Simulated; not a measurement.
Reactions of `[CH3][InH][PH2]`.

Program: an electronic-structure code. Geometries: PBE0-D4/def2-TZVP. ΔE: electronic, gas phase. CBS: MP2 limit from def2 TZ/QZ plus the TZ coupled-cluster correction, frozen cores. This one scheme is used for every species. DFT in def2-TZVPP. Elements past krypton have def2 core potentials. For As, Br, In, Se outer-core shells are correlated without core-valence functions, which leaves a few kJ/mol of doubt a bond. Scalar relativity is left out up to krypton. Each species was taken in one conformer, which may not be the lowest.

```json
{"reaction": "`[CH3][InH][PH2]` + `[NH2][ZnH]` → `P[NH][ZnH]` + `[CH3][InH2]`", "CCSD(T)/CBS(def2) (eV)": "0.81"}
{"reaction": "`[CH3][InH][PH2]` + HBr → `[CH3][InH][Br]` + PH₃", "CCSD(T)/CBS(def2) (eV)": "?"}
{"reaction": "`[CH3][InH][PH2]` + CH₄ → `[CH3][InH][CH3]` + PH₃", "CCSD(T)/CBS(def2) (eV)": "?"}
{"reaction": "`[CH3][InH][PH2]` + `C[SeH]` → `C[Se]P` + `[CH3][InH2]`", "CCSD(T)/CBS(def2) (eV)": "0.43"}
{"reaction": "`[CH3][InH][PH2]` + `O[AsH2]` → `PO[AsH2]` + `[CH3][InH2]`", "CCSD(T)/CBS(def2) (eV)": "0.82"}
{"reaction": "`[CH3][InH][PH2]` + CH₃NH₂ → `C[NH][InH][CH3]` + PH₃", "CCSD(T)/CBS(def2) (eV)": "0.34"}
{"reaction": "`[CH3][InH][PH2]` + HCl → `[CH3][InH][Cl]` + PH₃", "CCSD(T)/CBS(def2) (eV)": "-0.85"}
{"reaction": "`[CH3][InH][PH2]` + H₂Se → `P[SeH]` + `[CH3][InH2]`", "CCSD(T)/CBS(def2) (eV)": "0.49"}
```

Question: Fill in the missing values. (An estimate is asked.)

Answer: the program gave: `[CH3][InH][PH2]` + HBr → `[CH3][InH][Br]` + PH₃: -1.04 eV; `[CH3][InH][PH2]` + CH₄ → `[CH3][InH][CH3]` + PH₃: +0.88 eV.

Largest T1 diagnostic: 0.016, for `[NH2][ZnH]`.

Wall-clock times of runs on species here (2 to 12 atoms): PBE0-D4/def2-TZVPP single point (19 runs), 0.2 to 3.8 s each; PBE0-D4/def2-TZVP relaxation (19 runs), 0.65 to 91 s each; CCSD(T)/def2-TZVPP single point (17 runs), 0.25 s to 3.8 min each; PBE0-D4/def2-TZVP vibrational analysis (19 runs), 1.5 s to 3.2 min each. They ran on 2 to 4 threads of various AMD EPYC, Arm Neoverse and Intel Xeon processors (where recorded). Some hosts were shared, so the times are rough. The program was a development build.
